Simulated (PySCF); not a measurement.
- geometry: GFN2-xTB
- shieldings: GIAO PBE0/pcSseg-1
- run in PySCF
- in vacuum, one conformer, no relativistic terms, equivalent nuclei averaged

Scale: 1H (σref 31.72) and 13C (σref 186.93) vs TMS (reference shieldings calculated alike). Shifts are as computed. Against solution values, carbons near 30 ppm lie about +3 ppm off and those near 130 ppm about +5 ppm; carbons on Cl a further +6 ppm. Of 1211 compounds with measured shifts, 218 miss one by over three times the rms of a fit or turn the order of signals round; such compounds aren't used in these exercises. Carbons bonded to Cl come out too deshielded.

(1) Order these molecules by the shift of their most deshielded carbon, lowest δ first.
A. C=CC1=C([Si@@H](C#N)OC)C1
B. C#C[SiH2]Cc1ncoc1C
C. C=Cc1ocpc1Cl
D. C=C1C[C@@H]1F

(2) Order these molecules by the shift of their most deshielded carbon-bound hydrogen, lowest δ first.
A. C=C1C[C@@H]1F
B. C=Cc1ocpc1Cl
C. C#C[SiH2]Cc1ncoc1C

(3) How many 13C and 1H signals does each give (equivalence by symmetry and fast rotation, but not about amide C–N or C=N bonds)? `C=C1C[C@@H]1F`, `C#C[SiH2]Cc1ncoc1C`, `C=CC1=C([Si@@H](C#N)OC)C1`, `C=Cc1ocpc1Cl`

## Answers

(1) D (139.2 ppm, fully substituted alkene carbon), A (147.2 ppm, fully substituted alkene carbon), B (153.5 ppm, aromatic CH between two ring heteroatoms), C (187.3 ppm, aromatic CH next to the ring oxygen).

(2) A (6.37 ppm, hydrogen on a terminal =CH2 carbon), C (7.57 ppm, hydrogen on an aromatic CH between two ring heteroatoms), B (8.75 ppm, hydrogen on an aromatic CH next to the ring oxygen).

(3) C=C1C[C@@H]1F: 4 C, 5 H; C#C[SiH2]Cc1ncoc1C: 7 C, 5 H; C=CC1=C([Si@@H](C#N)OC)C1: 7 C, 7 H; C=Cc1ocpc1Cl: 5 C, 4 H.

Timing: 4 timed runs behind this (PBE0/pcSseg-1 NMR shielding; inputs of 10 to 19 atoms) needed 16 to 62 s of wall time each, on one thread of Arm Neoverse N1 or Arm Neoverse V1. The hosts were shared with other jobs.
